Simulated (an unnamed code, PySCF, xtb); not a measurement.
Energy difference 2 R1 → P1, each structure at its B3LYP-D3(BJ)/def2-TZVP stationary point, reached from a drawn start (curvature not checked).
R1, N2 (SMILES N#N) (charge 0, multiplicity 1):
```xyz
2

N      0.000     0.000     0.545
N      0.000     0.000    -0.545
```
P1, N4 (SMILES N#N.N#N) (charge 0, multiplicity 1, Z-matrix in Å and degrees):
```
N
N 1 1.0909
N 2 3.6517 1 90.00
N 3 1.0909 2 90.00 1 0.00
```

P less R. No zero-point or thermal terms. One arrangement of each flexible species, with no search for the lowest. No counterpoise correction.

Correlated levels freeze the cores. CBS: X⁻³ extrapolation of the correlation energy, Hartree–Fock from the larger set.

Run with the unnamed code; PySCF for the D3/D4 terms; xtb for the GFN methods. Each number belongs to the level named beside it.

```
level                                  reaction energy (kcal/mol)
-------------------------------------  --------------------------
GFN2-xTB                                                    -0.36
BLYP-D3(BJ)/def2-TZVPPD                                     -0.18
B3LYP-D3(BJ)/def2-TZVPPD                                    -0.25
BHLYP-D4/def2-TZVPPD                                        -0.24
CAM-B3LYP-D3(BJ)/def2-TZVPPD                                -0.28
CAM-B3LYP-D4/def2-TZVPPD                                    -0.24
MP2/aug-cc-pVTZ                                             -0.43
CCSD/aug-cc-pVTZ                                              [?]
CCSD(T)/CBS(aug-cc-pVTZ, aug-cc-pVQZ)                         [?]
```

Q: Complete the blanks.

A: 
- CCSD/aug-cc-pVTZ, reaction energy (kcal/mol): -0.23
- CCSD(T)/CBS(aug-cc-pVTZ, aug-cc-pVQZ), reaction energy (kcal/mol): -0.23
